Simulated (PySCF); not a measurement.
**Telling isomers of C$_{6}$H$_{11}$OPSi apart by NMR**

[PySCF 2.14.0 with density-fitted response routines: GIAO PBE0/pcSseg-1 shieldings; geometry from GFN2-xTB; in vacuum; one averaged value for each set of equivalent atoms; one conformer; non-relativistic]

Shifts are taken against calculated references (same method and geometry level): $^{1}$H and $^{13}$C vs TMS. Splittings of carbon signals by F and P are missing where no couplings were computed. Where no couplings were computed, multiplicities follow the n + 1 count of equivalent neighbours, and m marks all less simple cases (inequivalent or close neighbours, rings, F or P nearby). Shifts are as computed. Against solution values, carbons near 30 ppm lie about +3 ppm off and those near 130 ppm about +5 ppm. Of 1211 compounds with measured shifts, 218 miss one by over three times the rms of a fit or turn the order of signals round; such compounds aren't used in these exercises.

(1) Tabulate the signals of `C[Si](C)(C)c1occp1`, `O=P1(C[SiH3])C=CCC=C1` and their relative energies.

(2) What is the quickest way to tell C[Si](C)(C)c1occp1 from O=P1(C[SiH3])C=CCC=C1?

Answers

(1) 
| SMILES | carbon types | δC | δH | E rel. (kcal/mol) |
| --- | --- | --- | --- | --- |
| C[Si](C)(C)c1occp1 | 1×C 2×CH 3×CH3 | 215.2, 158.3, 133.1, 1.0 | 8.45 (m, 1H), 7.51 (m, 1H), 0.34 (s, 9H) | 0.0 |
| O=P1(C[SiH3])C=CCC=C1 | 4×CH 2×CH2 | 147.4, 139.2, 33.4, 16.7 | 6.88 (m, 2H), 6.63 (m, 2H), 4.12 (m, 3H), 3.05 (m, 1H), 2.55 (m, 1H), 0.95 (m, 2H) | 22.6 |

Energies are electronic energies at PBE0/pcSseg-1 on these geometries, without zero-point or thermal terms, each for the one conformer computed, which needn't be the lowest.

(2) Both give the same number of carbon signals, but DEPT or the intensities differ. The first has a substituted aromatic carbon next to the ring oxygen (C) at 215.2 ppm, the second an allylic sp3 CH2 at 33.4 ppm. Their most deshielded carbons lie at 215.2 and 147.4 ppm. In the proton spectra the most deshielded non-exchanging signals are 8.45 (m, 1H) and 6.88 (m, 2H).

Of two timed runs behind this (PBE0/pcSseg-1 NMR shielding; inputs of 20 atoms), the shorter took 44 s of wall time and the longer 2.2 min, on one thread of Arm Neoverse V1 (where recorded). Some hosts were shared, so the times are rough.
